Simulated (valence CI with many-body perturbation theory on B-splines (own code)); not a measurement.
Values are calculated unless marked as measured or tabulated.
Fl CX: input, log and results

Level of theory: configuration interaction combined with many-body perturbation theory (CI+MBPT): three valence electrons over a frozen Dirac-Fock core [He], a basis of 11 s, 11 p, 10 d, 8 f, 5 g, 2 h functions for each j, with the one-electron correlation potential Σ1 (screened to all orders), the two-electron term Σ2, the three-electron term Σ3, Breit, model QED; selected single and double excitations, second order for the rest, scaled by the run's own slope (own B-spline code, finite nucleus).

Command, and the settings that its task file holds:

```sh
python run_cv.py task.json out
```

```
atom Fl  Z=114  mass_number=290  rms_radius_fm=6.1036
core [He]
valence 2s2 2p1
avg = 1
basis = M
breit = 1
cap = 32000
capref = 2000
cscale = 1
de = 0.0
dress = 0
eps = 2e-08
extrap = 1
h = 0.27
hh = 1
l2 = 3
lcore = 6
maxit = 60
n2 = 5
natural = 1
nlev = 150
nno = [5, 5, 5, 4, 2, 1]
nroot = 36
nsp = [6, 6, 5, 4, 3, 1]
pt2 = 1
qed = 1
rpa = 1
s1 = 1
s2 = 1
s3 = 1
screen = 1
tol = 2e-05
whole = 1
```

It took 2.1 min on 1 thread of Arm Neoverse V1, on a shared host.

Log. The first blocks belong to the next ion, which gives the ionisation energy. Fields: 2J, parity (1 odd), roots, reference size, generating configurations, candidates as configurations/state functions, variational space P, stored matrix elements, Davidson steps; e2 is the range of second-order energies in hartree. The first line gives the box (bohr), its intervals, the orbitals and the steps of their self-consistent field. Window is the range of levels sought, series limit the energy at which the first omitted orbital would enter, core excitation an estimate of the first excitation out of the core, left out the lowest levels not solved, and shifts from estimates the range by which levels moved from their first estimate, all in cm⁻¹.

```
rmax 1.4 intervals 53 orbitals 83 references ['2s2 2p', '2s 2p2', '2p3'] scf 2 t 0.4
2J=0 par=0 roots 2 ref 20 generators 2 cand 396/396 P 382/382 nnz 0 it 0
2J=0 par=0 roots 2 ref 20 generators 2 cand 34/34 P 390/390 nnz 0 it 0
   second order: generators 2 cand 26/26 e2 -0.00000 -0.00000
2J=0 par=1 roots 2 ref 17 generators 3 cand 344/344 P 318/318 nnz 0 it 0
2J=0 par=1 roots 2 ref 17 generators 3 cand 43/43 P 337/337 nnz 0 it 0
   second order: generators 3 cand 24/24 e2 -0.00000 -0.00000
2J=2 par=1 roots 2 ref 40 generators 2 cand 922/922 P 769/769 nnz 0 it 0
2J=2 par=1 roots 2 ref 40 generators 2 cand 193/193 P 848/848 nnz 0 it 0
   second order: generators 2 cand 114/114 e2 -0.00000 -0.00000
reference levels 1013, estimated 727, window 401846618 1/cm; series limit 424790804, core excitation 1311539777
2J=1 par=1 roots 30 ref 80 generators 25 cand 13279/19569 P 4783/7069 nnz 4.1e+06 it 4
2J=1 par=1 roots 30 ref 80 generators 25 cand 11950/17550 P 10463/16022 nnz 1.8e+07 it 5
   second order: generators 31 cand 6270/8597 e2 -0.00002 -0.00000
2J=1 par=0 roots 31 ref 82 generators 26 cand 13254/19522 P 4822/7169 nnz 4.3e+06 it 5
2J=1 par=0 roots 31 ref 82 generators 26 cand 11933/17475 P 10502/16241 nnz 1.8e+07 it 7
   second order: generators 33 cand 6776/9112 e2 -0.00001 -0.00000
2J=3 par=1 roots 36 ref 122 generators 28 cand 20636/44863 P 3724/7225 nnz 4.9e+06 it 4
2J=3 par=1 roots 36 ref 122 generators 28 cand 19633/42800 P 11850/26083 nnz 4.8e+07 it 7
   second order: generators 37 cand 12498/26636 e2 -0.00002 -0.00000
2J=3 par=0 roots 36 ref 120 generators 26 cand 21606/47487 P 3690/7222 nnz 4.9e+06 it 5
2J=3 par=0 roots 36 ref 120 generators 26 cand 20574/45424 P 12317/27518 nnz 5.3e+07 it 7
   second order: generators 35 cand 11947/25128 e2 -0.00003 -0.00000
2J=5 par=0 roots 32 ref 121 generators 27 cand 24912/69353 P 3557/7223 nnz 4.9e+06 it 5
2J=5 par=0 roots 32 ref 121 generators 27 cand 23978/67290 P 12369/31999 nnz 7.1e+07 it 7
   second order: generators 36 cand 15166/42514 e2 -0.00003 -0.00000
2J=5 par=1 roots 30 ref 116 generators 24 cand 23907/66200 P 3527/7215 nnz 4.8e+06 it 5
2J=5 par=1 roots 30 ref 116 generators 24 cand 22987/64141 P 12042/31151 nnz 6.8e+07 it 5
   second order: generators 32 cand 14472/40205 e2 -0.00003 -0.00000
2J=7 par=1 roots 21 ref 92 generators 19 cand 20897/65397 P 3500/7183 nnz 4.4e+06 it 4
...
2J=11 par=1 roots 4 ref 29 generators 4 cand 4505/14396 P 2679/7379 nnz 7.5e+06 it 4
   second order: generators 6 cand 4958/14737 e2 -0.00001 -0.00000
2J=11 par=0 roots 4 ref 26 generators 3 cand 6294/18901 P 2527/6352 nnz 5.1e+06 it 4
2J=11 par=0 roots 4 ref 26 generators 3 cand 5004/15075 P 3149/8407 nnz 9.2e+06 it 4
   second order: generators 5 cand 4382/13020 e2 -0.00002 -0.00000
2J=13 par=0 roots 2 ref 10 generators 2 cand 3923/11337 P 1951/4733 nnz 4e+06 it 4
2J=13 par=0 roots 2 ref 10 generators 2 cand 3188/9113 P 2267/5788 nnz 6.2e+06 it 4
   second order: generators 3 cand 2872/8058 e2 -0.00001 -0.00001
left out: unestimated 461210129, estimated 417541063, shifts from estimates -15 to 30
operators 0.2
```

The Davidson iterations converged.

The last digits are not significant, and no measured levels were compared; by estimate large intervals hold to a few tenths of a per cent, small ones and those within an open d or f shell to about a per cent. The start configuration was taken from a lighter ion of the sequence.

| Property | Result |
| --- | --- |
| Valence energy | -6289.074 hartree |
| Ionisation energy | 56170 eV |
| Reference configurations for the orbitals | 2s2 2p, 2s 2p2, 2p3 |
| Radial orbitals | 83 |
| Box radius | 1.357 bohr |
| Largest variational space | 31999 |
| Lowest levels | (2s^2 2p1/2) J=1/2 0, (2s 2p1/2^2) J=1/2 485, (2s^2 2p3/2) J=3/2 12669, (2s 2p1/2 2p3/2) J=3/2 [a] 12952, (2s 2p1/2 2p3/2) J=5/2 12984, (2s 2p1/2 2p3/2) J=3/2 [b] 13144, (2s 2p1/2 2p3/2) J=1/2 13151, (2p1/2^2 2p3/2) J=3/2 13629, (2s 2p3/2^2) J=5/2 25663, (2s 2p3/2^2) J=1/2 25877, (2s 2p3/2^2) J=3/2 25880, (2p1/2 2p3/2^2) J=3/2 26188, (2p1/2 2p3/2^2) J=5/2 26197, (2p1/2 2p3/2^2) J=1/2 26320 eV |

Levels are named by their leading jj configuration (3d3/2^4 stands for four electrons in 3d with j = 3/2), which in mixed levels can hold well under half, so a name can repeat and another be missing. Letters in brackets count levels of one name in rising energy.
